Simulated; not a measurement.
Reactions of C₄H₈BF (`CC(C)=CBF`).

Gas-phase electronic energies from the program, PBE0-D4/def2-TZVP geometries. CBS: MP2 limit from def2 TZ/QZ plus the TZ coupled-cluster correction, frozen cores. This one scheme is used for every species, atoms too. DFT in def2-TZVPP. Open shells (•) are unrestricted, without spin–orbit coupling. Spin–orbit coupling would lower the free atoms: a little for B, C, F. For Ge outer-core shells are correlated without core-valence functions, so the limit isn't a true one: a few kJ/mol of doubt a bond, and 10 to 20 or more in all where bonds break to atoms. Scalar relativity is left out up to krypton. Each species was taken in one conformer, which may not be the lowest.

| reaction | HF/CBS(def2) (kcal/mol) | ωB97X-V (kcal/mol) | ωB97M-V (kcal/mol) | B2PLYP (kcal/mol) | CCSD(T)/CBS(def2) (kcal/mol) |
| --- | --- | --- | --- | --- | --- |
| `CC(C)=CBF` + `NC[SiH3]` → `NC[SiH2]BF` + isobutene | 16.0 | 14.4 | 15.6 | 15.6 | 14.6 |
| `CC(C)=CBF` → `C=CB(F)CC` | -3.3 | -2.6 | -3.0 | -2.3 | -2.9 |
| `CC(C)=CBF` → `C=C(C)B(C)F` | -6.2 | -6.9 | -7.4 | -6.5 | -7.2 |
| `CC(C)=CBF` + `OCS` → `FBOCS` + isobutene | -32.2 | -29.9 | -30.1 | -30.7 | -30.0 |
| `CC(C)=CBF` + `N[SiH3]` → `FBN[SiH3]` + isobutene | -26.0 | -24.4 | -24.7 | -24.8 | -24.9 |
| `CC(C)=CBF` + `[OH][GeH3]` → `FB[O][GeH3]` + isobutene | -33.5 | -30.2 | -30.4 | -30.9 | -30.4 |
| `CC(C)=CBF` → B• + 4 C• + F• + 8 H• | 1070.2 | 1397.3 | 1401.6 | 1387.9 | 1393.9 |
| `CC(C)=CBF` + `N=C=O` → `O=C=NBF` + isobutene | -23.8 | -20.1 | -20.2 | -21.1 | -20.2 |
| `CC(C)=CBF` + H–F → `CC(C)=CF` + `BF` | 21.4 | 23.1 | 24.4 | 24.4 | 27.0 |
| `CC(C)=CBF` + `CCC(C)=O` → `CC(=O)CCC=C(C)C` + `BF` | 18.6 | 16.8 | 17.4 | 18.2 | 16.3 |

Largest T1 diagnostic: 0.018, for `N=C=O`.

Wall-clock times of runs on species here (2 to 23 atoms): PBE0-D4/def2-TZVPP single point (19 runs), 0.15 to 6 s each on 2 to 4 threads, plus one NVIDIA H100 GPU for one of the runs; PBE0-D4/def2-TZVP vibrational analysis (14 runs), 1.2 s to 5.4 min each on 2 to 4 threads. They ran on various AMD EPYC, Arm Neoverse and Intel Xeon processors (where recorded). Some hosts and some GPUs were shared with other jobs. The program was a development build.
